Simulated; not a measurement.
Results of a calculation; reference values are marked as such.
Neutral bromine, configuration [Ar] 3d10 4s2 4p4 4d1 (not the ground configuration). Code: a radial shooting solver on a logarithmic mesh with Libxc functionals. Model: Dirac Kohn-Sham, AM05, spin-unpolarised, spherical densities, finite nucleus; open shells are shared between the two j in proportion to 2j + 1; Fermi nuclear charge, rms radius 4.1629 fm.

Unscreened Slater integrals over Kohn-Sham orbitals (cm^-1). Large and small components are both included.

integral,value
"F0(4d5/2,4d5/2)",24469
"F2(4d5/2,4d5/2)",10783
"F4(4d5/2,4d5/2)",6647.0
"F0(4d5/2,4d3/2)",24564
"F2(4d5/2,4d3/2)",10808
"G2(4d5/2,4d3/2)",10808
"G4(4d5/2,4d3/2)",6659.5
"F0(4d5/2,4p3/2)",35410
"F2(4d5/2,4p3/2)",7967.2
"G1(4d5/2,4p3/2)",6872.7
"G3(4d5/2,4p3/2)",3994.8
"F0(4d5/2,4p1/2)",35463
"G3(4d5/2,4p1/2)",3865.9
"F0(4d3/2,4d3/2)",24659
"F2(4d3/2,4d3/2)",10835
"F0(4d3/2,4p3/2)",35727
"F2(4d3/2,4p3/2)",8145.9
"G1(4d3/2,4p3/2)",7092.5
"G3(4d3/2,4p3/2)",4122.2
"F0(4d3/2,4p1/2)",35782
"G1(4d3/2,4p1/2)",6859.4
"F0(4p3/2,4p3/2)",99952
"F2(4p3/2,4p3/2)",51977
"F0(4p3/2,4p1/2)",100920
"G2(4p3/2,4p1/2)",52440
"F0(4p1/2,4p1/2)",101930

Run time: the run behind this took 0.19 s on one thread (processor not recorded).
